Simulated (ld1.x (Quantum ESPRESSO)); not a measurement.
**U (Z = 92): one change to a TM potential, before and after**

ld1.x (Quantum ESPRESSO) 7.5 input, shortened:

```
&input
   title='U', zed=92., rel=2, dft='PZ', iswitch=3,
   config='[Rn] 5f3 6d1 7s1 7p0', rel_dist='average'
 /
 &inputp
   pseudotype=2, tm=.true., lloc=0,
   nlcc=.false.
 /
4
6P  2  1   6.00   0.00  2.35  2.35  0.0
6D  3  2   1.00   0.00  2.80  2.80  0.0
5F  4  3   3.00   0.00  1.75  1.75  0.0
7S  1  0   1.00   0.00  3.60  3.60  0.0
 &test
   configts(1)='5f3 6p6 6d1 7s1 7p0'
 /
```

Open shells are filled in proportion to 2j + 1 (rel_dist='average').

Change: wave 6d (bound): rc 2.80 bohr becomes 6d (bound): rc 3.20 bohr.

Cutoffs: the cutoffs (Ry, on a coarse ladder) from which the occupation-weighted sum of valence levels, in a spherical-Bessel basis at the reference potential, stays within 10 and 1 mRy of its value at 400 Ry; they do not see the model core or the augmentation charge, which bear on the density cutoff. Errors are all-electron minus pseudo energies relative to the spin-unpolarised reference configuration.

Problem. How do hardness, ghosts and transferability respond?

Solution. The potential gets neither clearly harder nor softer (90 Ry and 100 Ry → 90 Ry and 100 Ry); the number of tests with a reliable result goes from 7 to 6; of the 6 tests that both files solve, the error grows in 1 and shrinks in 0 by more than 15 % and 0.3 meV (median size 9.3 → 10.1 meV); neither file shows a bound ghost.

```tsv
quantity	base	changed
cutoff, loose	90 Ry	90 Ry
cutoff, tight	100 Ry	100 Ry
bound ghosts	none	none
tests with a reliable result	7 of 7	6 of 7
error for 5f3 6p6 6d1 7s2 7p0, meV [ΔE -6.94 eV]	-1.1	-1.2
error for 5f3 6p6 6d1 7s0 7p0, meV [ΔE 12.34 eV]	-4.7	-4.7
error for 5f3 6p6 6d0 7s0 7p0, meV [ΔE 30.68 eV]	-5.8	-6.8
error for 5f2 6p6 6d2 7s2 7p0, meV [ΔE -4.98 eV]	-261	-255
error for 5f3 6p6 6d1 7s0 7p2, meV [ΔE -0.29 eV]	-782	-782
error for 5f3 6p6 6d2 7s0 7p0, meV [ΔE 1.57 eV]	-13	-13
s: phases at 3.89 bohr within 0.05 rad from the reference energy up to (Ry; the scan ends near 5)	n/a	n/a
p1/2: phases at 3.89 bohr within 0.05 rad from the reference energy up to (Ry; the scan ends near 5)	-1.0	-1.0
p3/2: phases at 3.89 bohr within 0.05 rad from the reference energy up to (Ry; the scan ends near 5)	-0.8	-0.8
d3/2: phases at 3.89 bohr within 0.05 rad from the reference energy up to (Ry; the scan ends near 5)	0.5	0.5
d5/2: phases at 3.89 bohr within 0.05 rad from the reference energy up to (Ry; the scan ends near 5)	0.6	0.6
f5/2: phases at 3.89 bohr within 0.05 rad from the reference energy up to (Ry; the scan ends near 5)	-0.2	-0.2
f7/2: phases at 3.89 bohr within 0.05 rad from the reference energy up to (Ry; the scan ends near 5)	-0.1	-0.1
```

Two timed runs behind this took 2.4 s of wall time each, on one thread (processor not recorded).
